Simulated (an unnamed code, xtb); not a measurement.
One start relaxed at several levels (xtb for GFN2-xTB, else the unnamed code in def2-TZVP with def2 ECPs; the unnamed code runs unrestricted): C2H5Te (intended: SMILES [CH2][Te]C), flat 2D drawing taken as the geometry.

```xyz
8

C      0.0891    -1.5037     1.3886
Te    -0.9919     0.0202     0.4254
C     -0.0760     1.1698    -1.0772
H     -0.3796    -2.0919     2.1575
H      1.1117    -1.6953     1.1124
H      0.3964     1.7629    -1.8525
H     -0.9890     1.7327    -1.2029
H      0.8394     0.6053    -0.9512
```
Charge 0, spin multiplicity 2.

Bonds are judged by distance (1.2 times the sum of covalent radii, 1.32 for bridging hydrogen, 1.5 where pieces are held stiffly; atoms across a flat four-ring of two O, N, S or halogen bridges, and doubly bridged s-block atoms, are not joined).

The multiplicity alone is fixed; the levels may sit in different spatial states.

```
level                  first stationary point  lowering from it (kcal/mol)                                       final structure  point group  C–Te bonds (Å)   C–H bonds (Å)  lowest mode (cm⁻¹)  rough cost (core-s, shared machine)
--------  -----------------------------------  ---------------------------  ----------------------------------------------------  -----------  --------------  --------------  ------------------  -----------------------------------
GFN2-xTB                              minimum                          0.0                                            same bonds           C1  2.050 to 2.153  1.074 to 1.082                  85                                    -
PBE                                   minimum                          0.0                                            same bonds           C1  2.041 to 2.157  1.088 to 1.096                 101                                  400
PBE0      minimum of the loosely bound pieces                          0.0  complex of CH2Te + CH3 (closest contact H···H 2.6 Å)           C1           1.941  1.080 to 1.086                  43                                 2000
```

The run left the plane of its flat start without a push: numerical noise or an electronic solution of lower symmetry broke it. Spin–orbit coupling is left out, which matters for heavy atoms.
GFN2-xTB: This xTB method has no spin polarisation; the multiplicity only sets the occupations.
PBE, PBE0: At the end point <S²> = 0.75.
PBE0: Another start of this set ends 39.6 kcal/mol lower at this level (the intended structure, SMILES [CH2][Te]C; Cs).
PBE0: Which piece holds the spin is not read from the run.
PBE0: Distances between the pieces and their soft modes are only loosely converged.
